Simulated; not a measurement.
Polarisability of the radium ion Ra2+, [Rn], at imaginary frequency. Method: scalar-relativistic Kohn-Sham, LDA (Slater exchange, Perdew-Wang correlation), spin-polarised, spherical densities, finite nucleus; Fermi nuclear charge, rms radius 5.7211 fm; computed with a radial shooting solver on a logarithmic mesh with Libxc functionals. Response by self-consistent Sternheimer equations with the Hartree and adiabatic LDA kernel, the relativistic mass of each level held fixed and spin-orbit coupling left out.

w (hartree)  alpha1(iw) (bohr^3)  alpha2(iw) (bohr^5)
0.00266                    13.76                68.04
0.0143                     13.76                68.03
0.0360                     13.73                67.93
0.0697                     13.65                67.62
0.118                      13.45                66.84
0.186                      13.03                65.15
0.280                      12.21                61.84
0.413                      10.83                56.02
0.605                      8.836                47.04
0.892                      6.458                35.35
1.35                       4.181                23.01
2.12                       2.404                12.58
3.59                       1.194                5.549
6.94                      0.4519                1.807
17.5                      0.1053               0.3291

Static values: alpha1 = 13.76 bohr^3 (2.040 angstrom^3; uncoupled 23.41), alpha2 = 68.04 bohr^5, alpha3 = 654.3 bohr^7. C6 = 123.3, C8 = 3178, triple-dipole C9 = 1211 atomic units. One-pole (London) frequency 4 C6 / (3 alpha1^2) = 0.868 hartree, against 1.061 for minus the highest occupied eigenvalue.

Timing: the calculation behind this took 1.7 s (wall time) on one thread (processor not recorded).
